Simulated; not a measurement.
PBE against CCSD(T) for [SrCl]+. Each level is taken at its own relaxed geometries (where no basis is named, def2-TZVP with def2 ECPs; correlated levels with the program's default frozen cores; DFT functionals carry a dispersion term only where D3 is named).

The structure compared is the lowest at CCSD(T) among those that both levels reach and that pass the checks made (modes over 15 cm⁻¹, clear bonding, no singlet with degenerate open orbitals and, where defined, T1 under 0.022 for singlets or 0.03 for open shells and <S²> within 0.1 of the pure value). Its geometry at PBE:

```xyz
2

Sr    -0.7186    -0.7102    -0.7069
Cl     0.7186     0.7102     0.7069
```
Charge +1, spin multiplicity 1.

| quantity | PBE | r2SCAN | r2SCANh | B3LYP (VWN5) | PBE0 | CAM-B3LYP | MP2 | CCSD(T) |
|---|---|---|---|---|---|---|---|---|
| mean Cl–Sr bond of the singlet (Å) | 2.466 | 2.470 | 2.469 | 2.484 | 2.462 | 2.477 | 2.496 | (withheld) |
| highest mode of the singlet (cm⁻¹) | 360 | 364 | 366 | 357 | 367 | 363 | 355 | (withheld) |

Estimate the withheld CCSD(T) values from the levels shown.


- mean Cl–Sr bond of the singlet (Å), CCSD(T): 2.504
- highest mode of the singlet (cm⁻¹), CCSD(T): 351

PBE − CCSD(T): mean Cl–Sr bond of the singlet (Å) -0.038; highest mode of the singlet (cm⁻¹) +9.

Singlets are restricted at MP2, CCSD(T). Singlets are unrestricted at PBE, r2SCAN, r2SCANh, B3LYP (VWN5), PBE0, CAM-B3LYP. CCSD(T) started from a stationary point reached with r2SCANh/def2-TZVP with def2 ECPs; MP2 started from a stationary point reached with r2SCANh/def2-TZVP with def2 ECPs. Multiplicity 3 is left out (a loose contact at CCSD(T)). 

CCSD(T) is a level with limits of its own, so these are differences from it and not errors. Differences are taken before rounding.
Spin–orbit coupling is left out, which matters for heavy atoms.
CCSD(T): Frozen orbitals beyond the core potentials: 5.
Bonds are judged by distance (1.2 times the sum of covalent radii, 1.32 for bridging hydrogen, 1.5 where pieces are held stiffly; atoms across a flat four-ring of two O, N, S or halogen bridges, and doubly bridged s-block atoms, are not joined).
